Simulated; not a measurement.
Results of a calculation; reference values are marked as such.
Mean orbital radii <r> (bohr) of the plutonium ion Pu2+, [Rn] 5f6, at several levels of relativity; Dirac values are averaged over j with weights 2j + 1. Spin-unpolarised spherical Kohn-Sham, BLYP, point nucleus unless stated (finite: rms radius 5.8948 fm), a radial shooting solver on a logarithmic mesh with Libxc functionals. A level marked "c x" has the speed of light scaled by that factor and shares open shells by 2j + 1; other Dirac levels either fill j = l - 1/2 first or share by 2j + 1.

shell  non-rel.  scalar-rel.  scalar-rel., finite nucleus  Dirac, 2j+1 shares, finite nucleus  change of magnitude, last against first (%)
3p       0.1585       0.1479                       0.1479                              0.1462                                        -7.73
3d       0.1372       0.1347                       0.1347                              0.1346                                        -1.84
4s       0.3555       0.3091                       0.3094                              0.3092                                       -13.03
4p       0.3545       0.3341                       0.3341                              0.3317                                        -6.45
4d       0.3499       0.3462                       0.3462                              0.3464                                        -1.00
4f       0.3350       0.3405                       0.3405                              0.3410                                        +1.78
5s       0.7303       0.6388                       0.6394                              0.6402                                       -12.34
5p       0.7603       0.7209                       0.7209                              0.7171                                        -5.69
5d       0.8429       0.8436                       0.8436                              0.8453                                        +0.28
6s        1.653        1.415                        1.417                               1.420                                       -14.09
6p        1.867        1.767                        1.766                               1.757                                        -5.89
5f        1.246        1.390                        1.390                               1.399                                       +12.33

Time and hardware: 4 timed runs behind this took 0.15 to 0.21 s of wall time each, on one thread (processor not recorded).
